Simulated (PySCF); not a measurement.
An unknown is described by computed data only.

Formula: C3H10BN.

| Property | Result |
| --- | --- |
| Couplings | largest of the computed one-bond spin–spin couplings (means over like bonds): 11B–1H +133.6, 13C–1H +131.3 (×3), 13C–1H +127.4 (×2), 13C–1H +119.5 (×2), 15N–1H -85.4 (×2), 13C–11B +56.3, 13C–13C +37.2, 13C–13C +35.5 Hz [B3LYP/pcJ-1, spin–dipole term left out for some pairs] |
| XPS | B1s 195.3, C1s 289.7, C1s 290.4, C1s 290.4, N1s 405.1 eV [ΔSCF SCAN, pcX-2 on the ionised atom, pcseg-1 elsewhere, spin-free X2C] |
| Valence photoelectron | vertical ionisation energy: 10.54 eV [ΔSCF CAM-B3LYP/def2-SVPD] |
| Rotational structure | rotational constants A, B, C: 13.057, 2.357, 2.073 GHz [PBE0-D3(BJ)/def2-SVP] |
| 13C NMR | chemical shifts (computed TMS as zero) by class: 25.4 (1 C), 19.1 (1 C), 18.9 (1 C) ppm [GIAO PBE0/pcSseg-1] |
| Dipole | 1.48 D [CAM-B3LYP/def2-SVPD] |

Electronic properties: PySCF, gas phase, density fitting. Levels stand in brackets. Isolated species at its PBE0-D3(BJ)/def2-SVP geometry (one conformer only). NMR classes are plain means over equivalent atoms (diastereotopic ones count apart unless rotation or inversion swaps them), as if these changed places fast.

Question: What is the compound? Reason from the data.

Answer: Numbering: `[CH3:1][CH2:2][CH2:3][BH:4][NH2:5]`. 3 carbons fall into 3 classes; from least to most shielded: sp3 carbon bound to boron [C3] (25.4 ppm), methyl carbon [C1] (19.1 ppm), chain CH2 carbon [C2] (18.9 ppm). The couplings run between: +133.6 Hz, three-coordinate boron [B4] and its hydrogen; +131.3 Hz, methyl carbon [C1] and its hydrogen (with 2 like pairs); +127.4 Hz, chain CH2 carbon [C2] and its hydrogen (with 1 like pair); +119.5 Hz, sp3 carbon bound to boron [C3] and its hydrogen (with 1 like pair); -85.4 Hz, boron-bound nitrogen [N5] and its hydrogen (with 1 like pair); +56.3 Hz, sp3 carbon bound to boron [C3] and three-coordinate boron [B4]; +37.2 Hz, methyl carbon [C1] and chain CH2 carbon [C2]; +35.5 Hz, chain CH2 carbon [C2] and sp3 carbon bound to boron [C3]. The core levels belong to: B1s 195.3 eV, three-coordinate boron [B4]; C1s 289.7 eV, sp3 carbon bound to boron [C3]; C1s 290.4 eV, methyl carbon [C1]; C1s 290.4 eV, chain CH2 carbon [C2]; N1s 405.1 eV, boron-bound nitrogen [N5]. The first electron is taken from the HOMO, whose largest Löwdin shares are 0.27 on the three-coordinate boron, 0.25 on the sp3 carbon bound to boron, 0.14 on the B–H hydrogen and 0.10 on the methyl carbon. The optimised geometry has point group Cs and is an asymmetric top. Structure: `CCCBN`. Computed isomers that give other values at the same levels: `CNB(C)C` (rotational constant A: 7.122 GHz; this holds for the one conformer computed); `CCB(C)N` (13C chemical shifts (computed TMS as zero) by class: 16.8 (1 C), 9.3 (1 C), 2.7 (1 C) ppm); `BNC(C)C` (13C chemical shifts (computed TMS as zero) by class: 54.3 (1 C), 27.9 (2 C) ppm). The assignments are read from this structure; whether some other isomer fits the data as well wasn't checked.

Conformer computed: `[CH3:1][CH2:2][CH2:3][BH:4][NH2:5]`: C1–C2–C3–B4 180°, C2–C3–B4–N5 0°, H–N5–B4–C3 0°, H–N5–B4–C3 180°.

Run times: 8 timed runs behind this (inputs of 15 atoms) needed 9.3 s to 3.9 min of wall time each (median 64 s), on one thread of Arm Neoverse N1 or Arm Neoverse V2. Of these: PBE0/pcSseg-1 NMR shielding (3 runs), 9.3 to 21 s each; B3LYP/pcJ-1 indirect spin-spin coupling, 64 s; PBE0-D3(BJ)/def2-SVP geometry optimisation (2 runs), 77 to 87 s each; TDDFT CAM-B3LYP/def2-SVPD, 3.9 min. Each time covers all that its run computed. The hosts were shared, so the times are rough.
